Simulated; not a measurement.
**Ligand exchange: GeH3Br + InH(CH3)Cl → GeH3Cl + InH(CH3)Br**

Species: GeH3Br `[GeH3][Br]`, singlet; InH(CH3)Cl, singlet; GeH3Cl (chlorogermane) `[Cl][GeH3]`, singlet; InH(CH3)Br, singlet. The partners trade Br for Cl: Ge–Br and In–Cl bonds give way to Ge–Cl and In–Br.

Shapes, held fixed at every level: PBE0-D4/def2-TZVP. Programs: an electronic-structure code. The zero-point and thermal change to 298 K, harmonic and unscaled (PBE0-D4/def2-TZVP), is +0.3 kJ/mol.

Estimate ΔH(298 K) of this reaction.

The highest level, CCSD(T)/def2-TZVPP, gives ΔH(298 K) = -8.1 kJ/mol; the levels span -9.6 to -6.7. The column of differences is taken from that level and isn't an error. No measured value is set beside it here. For atoms past krypton def2 sets carry core potentials with scalar relativity. Relativity is left out for Br, Ge. Outer-core shells of Br, Ge, In are correlated in most correlated rows, in sets that cover them unevenly. Core time is wall time times threads, on shared x86 and Arm servers, and rough.

```tsv
level	kind	ΔH(298 K) (kJ/mol)	less CCSD(T)/def2-TZVPP	core time (sum over the molecules)
PBE-D4/def2-TZVPP	GGA	-6.7	+1.4	23 s
r2SCAN-D4/def2-TZVPP	meta-GGA	-7.5	+0.6	44 s
B3LYP-D4/def2-TZVPP	global hybrid	-7.3	+0.8	40 s
r2SCAN0-D4/def2-TZVPP	global hybrid	-8.2	-0.1	40 s
wB97M-V/def2-TZVPP	range-separated hybrid	-7.8	+0.3	88 s
MP2/def2-TZVPP	perturbation theory	-8.5	-0.4	–
CCSD/def2-SVP	coupled cluster or CI	-9.6	-1.5	–
CCSD(T)/def2-TZVPP	coupled cluster or CI	-8.1	0.0	8 min
```

Run times: 32 timed runs behind this (inputs of 5 to 7 atoms) needed 0.7 to 83 s of wall time each (median 3.9 s), on 2 to 4 threads of Arm Neoverse V2 (where recorded). Among them: CCSD(T)/def2-SVP single point (4 runs), 0.7 to 4.3 s each; PBE0-D4/def2-TZVP vibrational analysis (4 runs), 14 to 83 s each. This isn't a like-for-like benchmark. Some hosts were shared with other jobs. The program was a development build.
